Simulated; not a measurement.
Reactions of F2H2SeSi, SMILES `F[SiH](F)[SeH]`.

Program: an electronic-structure code. Geometries: PBE0-D4/def2-TZVP. ΔE: electronic, gas phase. CBS: MP2 limit from def2 TZ/QZ plus the TZ coupled-cluster correction, frozen cores. This one scheme is used for every species. DFT in def2-TZVPP. def2 core potentials past Kr. For Ga, Ge, Se, Te outer-core shells are correlated without core-valence functions, which leaves a few kJ/mol of doubt a bond. Scalar relativity is left out up to krypton. One conformer a species, not always the lowest.

```
                                                             reaction  CCSD(T)/CBS(def2) (kJ/mol)
`F[SiH](F)[SeH]` + `[F][GaH][SH]` → `[F][Ga]([SH])[SeH]` + `F[SiH2]F`                           ?
             `F[SiH](F)[SeH]` + `[SiH3]S` → `F[SiH](F)S[SiH3]` + H₂Se                           ?
   `F[SiH](F)[SeH]` + `[SiH3][TeH]` → `[SeH][SiH2][TeH]` + `F[SiH2]F`                          -3
      `F[SiH](F)[SeH]` + `B1C[SiH2]1` → `[SeH][SiH]1BC1` + `F[SiH2]F`                         -12
           `F[SiH](F)[SeH]` + `C1=NCO1` → `[SeH]C1=NCO1` + `F[SiH2]F`                          96
                   `F[SiH](F)[SeH]` + CH₃OH → `CO[SiH](F)[SeH]` + H–F                          32
           `F[SiH](F)[SeH]` + `O[SiH2]F` → `F[SiH2]O[SiH](F)F` + H₂Se                           ?
  `F[SiH](F)[SeH]` + `C[CH2][AlH2]` → `C[CH2][AlH][SeH]` + `F[SiH2]F`                         -77
                  `F[SiH](F)[SeH]` + ethylene → `C=C[SiH](F)F` + H₂Se                          51
     `F[SiH](F)[SeH]` + `C[O][GeH3]` → `C[O][GeH2][SeH]` + `F[SiH2]F`                          -9
```

Q: Fill in the missing values. (An estimate is asked.)

A: the program gave: `F[SiH](F)[SeH]` + `[F][GaH][SH]` → `[F][Ga]([SH])[SeH]` + `F[SiH2]F`: -39.2 kJ/mol; `F[SiH](F)[SeH]` + `[SiH3]S` → `F[SiH](F)S[SiH3]` + H₂Se: -8.3 kJ/mol; `F[SiH](F)[SeH]` + `O[SiH2]F` → `F[SiH2]O[SiH](F)F` + H₂Se: -77.1 kJ/mol.

Largest T1 diagnostic: 0.015, for `C1=NCO1`.

Wall times of runs on species here (2 to 11 atoms): PBE0-D4/def2-TZVPP single point (24 runs), 0.15 to 7 s each on 2 to 4 threads; PBE0-D4/def2-TZVP vibrational analysis (21 runs), 1.2 s to 3.5 min each on 2 to 4 threads, plus one NVIDIA H100 GPU for one of the runs. They ran on various AMD EPYC, Arm Neoverse and Intel Xeon processors (where recorded). Some hosts and some GPUs were shared, so the times are rough. The program was a development build.
